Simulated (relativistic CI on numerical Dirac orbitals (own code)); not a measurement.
Th³⁺: M4,5 absorption edge

Computed with this model: Dirac-Coulomb-Breit CI, separate exchange-only KLI orbitals for each configuration, QED by a radiative potential, valence Slater integrals scaled by 0.7, multiplet model of core-to-valence dipole absorption; configurations [Rn] 5f → [Ar] 3d9 4s2 4p6 4d10 4f14 5s2 5p6 5d10 5f2 6s2 6p6; 80 K; Lorentzian 3 eV and Gaussian 0.5 eV FWHM. Energies are those of the free ion, without screening or charge transfer. The branching ratio is the share of the lower-energy edge in the whole absorption, uncertain by about 0.02 where the edges overlap. S is read from ⟨S²⟩ = S(S + 1).

Computed curve for free ion, scaled to 100 at the maximum (points under 2 are left out and the grid is thinned):

```
Energy (eV)  Intensity
     3322.5        2.1
     3323.0        2.3
     3324.0        2.8
     3324.5        3.1
     3325.0        3.4
     3326.0        4.4
     3326.5        5.0
     3327.0        5.8
     3327.5        6.8
     3328.5        9.6
     3329.0       11.7
     3329.5       14.6
     3330.5       24.2
     3331.0       32.3
     3331.5       43.6
     3332.5       75.9
     3333.0       91.9
     3333.5      100.0
     3334.0       95.3
     3335.0       59.8
     3335.5       43.5
     3336.0       31.9
     3337.0       18.4
     3337.5       14.5
     3338.0       11.7
     3339.0        8.0
     3339.5        6.8
     3340.0        5.8
     3341.0        4.4
     3341.5        3.9
     3342.0        3.4
     3342.5        3.1
     3343.5        2.5
     3344.0        2.3
     3344.5        2.1
     3483.5        2.5
     3484.0        2.8
     3484.5        3.3
     3485.5        4.5
     3486.0        5.4
     3486.5        6.7
     3487.5       10.6
     3488.0       13.9
     3488.5       18.8
     3489.0       25.7
     3490.0       45.2
     3490.5       52.3
     3491.0       52.4
     3492.0       37.6
     3492.5       28.9
     3493.0       21.6
     3494.0       12.6
     3494.5       10.0
     3495.0        8.0
     3495.5        6.4
     3496.5        4.3
     3497.0        3.7
     3497.5        3.1
     3498.5        2.4
     3499.0        2.1
```

The ground state has S = 0.50, and the centroid lies at 3388.63 eV.
